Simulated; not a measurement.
The mean radii <r> (bohr) of the occupied orbitals of an atom or ion are listed with their occupations. Calculated with a radial shooting solver on a logarithmic mesh with Libxc functionals: scalar-relativistic Kohn-Sham, SCAN, spin-polarised, spherical densities, finite nucleus; meta-GGA in the generalised Kohn-Sham scheme; Fermi nuclear charge, rms radius of each element as measured or else 0.836 A^(1/3) + 0.57 fm.

| orbital | occ. | <r> |
|---|---|---|
| 1s down | 1 | 0.01161 |
| 1s up | 1 | 0.01161 |
| 2s up | 1 | 0.04866 |
| 2s down | 1 | 0.04866 |
| 2p up | 3 | 0.04689 |
| 2p down | 3 | 0.04689 |
| 3s up | 1 | 0.1256 |
| 3s down | 1 | 0.1255 |
| 3p up | 3 | 0.1322 |
| 3p down | 3 | 0.1321 |
| 3d up | 5 | 0.1210 |
| 3d down | 5 | 0.1208 |
| 4s up | 1 | 0.2630 |
| 4s down | 1 | 0.2634 |
| 4p up | 3 | 0.2841 |
| 4p down | 3 | 0.2846 |
| 4d up | 5 | 0.2881 |
| 4d down | 5 | 0.2887 |
| 4f up | 7 | 0.2690 |
| 4f down | 2 | 0.2698 |

Name the element and its charge. Open shells, if any, are filled with parallel spins first.

Answer. Z = 102, nobelium, charge +47: No47+ in [Kr] 4d10 4f9. The 1s radius gives Z: for a bare nucleus <r> = (2 gamma + 1)/(2Z) with gamma = sqrt(1 - (Z/c)^2), 0.01145 bohr for Z = 102, and screening makes it slightly larger (0.01161 here). The occupations add up to 55, and the charge is Z minus that.

Cost: the run behind this took 0.21 s of wall time on one thread (processor not recorded).
